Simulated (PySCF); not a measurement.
# Ionisation energy of Am⁷⁶⁺ by level of theory

Am⁷⁶⁺ [Ar] 3d1 (2D) → Am⁷⁷⁺ [Ar] (1S), as a difference of total energies. All numbers are calculated (PySCF 2.14, scalar relativity by spin-free X2C-1e, in an even-tempered Gaussian basis (16 s from 26 bohr⁻², ratio 2.5; 13 p from 34 bohr⁻², ratio 2.5; 7 d from 34 bohr⁻², ratio 2.5; 4 f from 120 bohr⁻², ratio 2.7; 3 g from 180 bohr⁻², ratio 2.7)). Correlated levels: outer shells: [Ne] frozen; virtual orbitals above 40 to 60 times the deepest correlated orbital energy dropped. The calculations carry no spin-orbit coupling.

```
                method  ionisation energy (eV)
                   UHF                  9816.7
    MP2 (outer shells)                  9816.5
SCS-MP2 (outer shells)                  9816.5
   CCSD (outer shells)                  9816.4
CCSD(T) (outer shells)                  9816.4
```

Breit and QED terms and the two-electron picture change are absent.

The reference lies between the lowest fine-structure levels, while these numbers refer to the centres of the terms.

For comparison: 9960 ± 110 eV (theoretical estimate listed by NIST; NIST Atomic Spectra Database, ionization energies).
